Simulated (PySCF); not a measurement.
bifluoride (F2H), SMILES F.[F-] (of its parts, which are bonded in the computed structure), charge -1, multiplicity 1.

The structure is a stationary point at PBE-D3(BJ)/def2-TZVPD.

Computed with PBE-D3(BJ)/def2-TZVPD (PySCF).

Harmonic, unscaled wavenumbers; measured fundamentals usually lie a few per cent lower.

Modes within 1.5 cm⁻¹ of each other (mostly degenerate sets) share a row, with their intensities summed.

Computed vibrational spectrum:
```json
[
 {"mode": "1", "ν (cm⁻¹)": "598", "IR (km/mol)": "0.0", "moving atoms (share of kinetic energy)": "F 100 %"},
 {"mode": "2–3", "ν (cm⁻¹)": "1245", "IR (km/mol)": "118.6", "moving atoms (share of kinetic energy)": "H 97 %"},
 {"mode": "4", "ν (cm⁻¹)": "1455", "IR (km/mol)": "3258.9", "moving atoms (share of kinetic energy)": "H 97 %"}
]
```
